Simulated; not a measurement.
The numbers below are computed, except where a source is named.
Q: The mean radii <r> (bohr) of the occupied orbitals of an atom or ion are listed with their occupations. Level of theory: scalar-relativistic Kohn-Sham, BLYP, spin-polarised, spherical densities, finite nucleus; Fermi nuclear charge, rms radius of each element as measured or else 0.836 A^(1/3) + 0.57 fm (a radial shooting solver on a logarithmic mesh with Libxc functionals).

| orbital | occ. | <r> |
|---|---|---|
| 1s up | 1 | 0.01388 |
| 1s down | 1 | 0.01388 |
| 2s up | 1 | 0.05804 |
| 2s down | 1 | 0.05801 |
| 2p up | 3 | 0.05383 |
| 2p down | 3 | 0.05379 |
| 3s up | 1 | 0.1451 |
| 3s down | 1 | 0.1452 |
| 3p up | 3 | 0.1472 |
| 3p down | 3 | 0.1474 |
| 3d up | 5 | 0.1321 |
| 3d down | 1 | 0.1324 |

Name the element and its charge. Open shells, if any, are filled with parallel spins first.

A: Z = 91, protactinium, charge +67: Pa67+ in [Ar] 3d6. The 1s radius gives Z: for a bare nucleus <r> = (2 gamma + 1)/(2Z) with gamma = sqrt(1 - (Z/c)^2), 0.01371 bohr for Z = 91, and screening makes it slightly larger (0.01388 here). The occupations add up to 24, and the charge is Z minus that.

The calculation behind this took 0.12 s on one thread (processor not recorded).
